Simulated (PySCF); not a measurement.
Core-level binding energies of Ge(GeH3)2Me2

Ge(GeH3)2Me2, C2H12Ge3.
Geometry (PBE0-D3(BJ)/def2-SVP, Å), atoms numbered from 1 in this order:
```
atom  x, y, z in Å
Ge1   -0.1363    0.0075   -0.0890
Ge2   -0.1300   -0.0293    2.3390
H3    -1.5660    0.0547    2.9001
H4     0.6717    1.1561    2.9141
H5     0.5067   -1.3330    2.8629
Ge6    2.1559    0.0041   -0.8856
H7     2.9672   -1.1341   -0.2332
H8     2.8603    1.3364   -0.5576
H9     2.2095   -0.1954   -2.4160
C10   -1.0560    1.6179   -0.7337
H11   -1.0477    1.6432   -1.8337
H12   -0.5628    2.5261   -0.3590
H13   -2.1016    1.6197   -0.3915
C14   -1.0631   -1.5869   -0.7644
H15   -2.1017   -1.6053   -0.4013
H16   -0.5585   -2.5033   -0.4264
H17   -1.0760   -1.5789   -1.8645
```

Method used: PySCF 2.14.0, delta-SCF UKS SCAN, pcX-2 on the ionised atom, pcseg-1 elsewhere, spin-free X2C. These are vertical core ionisation energies against the vacuum level, from separate self-consistent calculations with and without the core hole.

Give the core binding energies atom by atom.

```json
{"atom(s)": "C10/C14", "bonded to": "3 H and Ge", "level": "C 1s", "binding energy (eV)": "290.04", "count": "2"}
```

Which photon energy gives electrons from C 1s of C10/C14 a kinetic energy of 200 eV, and what is their de Broglie wavelength?

hν = 290.04 + 200 = 490.04 eV, recoil neglected; λ = 12.264 Å/√(E/eV) = 0.87 Å.

The first atom of each set that the bonding makes equivalent was ionised and stands for the set. No level of germanium is listed. Geometry: PBE0-D3(BJ)/def2-SVP; no solvent, vibrations or thermal averaging.

Time: 32 s wall; peak memory 0.62 GiB. Hardware: one thread, Intel Xeon at 2.50 GHz (x86_64), shared host.
